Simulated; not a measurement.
Isolated molecules relaxed with PBE0-D4/def2-TZVP; ΔE leaves out vibrations. CCSD(T)/CBS adds triple-zeta CCSD(T) − MP2 to the extrapolated MP2 energy (def2 sets, frozen cores). This one scheme is used for every species. Functionals use def2-TZVPP. HSE06 is defined as in plane-wave codes. For Ge outer-core shells are correlated without core-valence functions, which leaves a few kJ/mol of doubt a bond. Scalar relativity is left out up to krypton. One conformer a species, not always the lowest.

Reaction (ligand exchange at a Ge–C bond): `C=[CH][Ge]([F])([F])[F]` + NH₃ → `[NH2][Ge]([F])([F])[F]` + `C=C`

| level | ΔE (eV) |
| --- | --- |
| B97M-V | -0.16 |
| r2SCANh-D4 | -0.17 |
| HSE06-D4 | -0.14 |
| CAM-B3LYP-D4 | -0.18 |
| ωB97X-V | -0.17 |
| r2SCAN0 | -0.19 |
| CCSD/def2-TZVPP | -0.20 |
| SCS-MP2/def2-QZVPP | -0.19 |

(1) What does CCSD(T)/CBS give? (An estimate is asked.)

(2) What do rigid-rotor, harmonic-oscillator terms from PBE0-D4/def2-TZVP frequencies (298.15 K, 1 bar) make of the CCSD(T)/CBS value? (Best estimate.)

Largest T1 diagnostic among the species: 0.013.

## Answers

(1) The program gave: -0.15 eV. The listed levels differ from it by -0.01, -0.02, 0.01, -0.03, -0.02, -0.04, -0.05, -0.04 eV.

(2) The program gave: ΔZPE = 0.00 eV, ΔH = -0.17 eV, ΔS = 7 J/(mol·K), ΔG = -0.19 eV.

The D4 term adds +0.04 eV with B3LYP and +0.02 eV with PBE0; it sums over pairs of atoms, weighted by their polarisabilities, and B3LYP, whose exchange is more repulsive, gets the larger term. From BLYP to BHLYP (50 % exact exchange), in def2-TZVPP and without D4, ΔE moves by −0.07 eV. In def2-TZVPP, CCSD(T) changes the Hartree–Fock value by +0.12 eV (the triples alone add +0.02 eV) and MP2 changes it by +0.12 eV.

B3LYP here is the variant with VWN-RPA as its local correlation; programs differ in this.

CCSD(T)/CBS has its own doubt, a few kJ/mol and more with outer-core shells, so smaller differences from it don't rank the levels.

Wall-clock times of runs on species here (4 to 9 atoms): PBE0-D4/def2-TZVPP single point (4 runs), 0.46 to 2.4 s each; r2SCANh-D4/def2-TZVPP single point (4 runs), 0.96 to 4.2 s each; PBE0-D4/def2-TZVP relaxation (4 runs), 2.4 to 22 s each; CCSD(T)/def2-TZVPP single point (4 runs), 1.6 s to 3 min each. They ran on 2 to 4 threads of various AMD EPYC, Arm Neoverse and Intel Xeon processors. The hosts were shared, so the times are rough. The program was a development build.
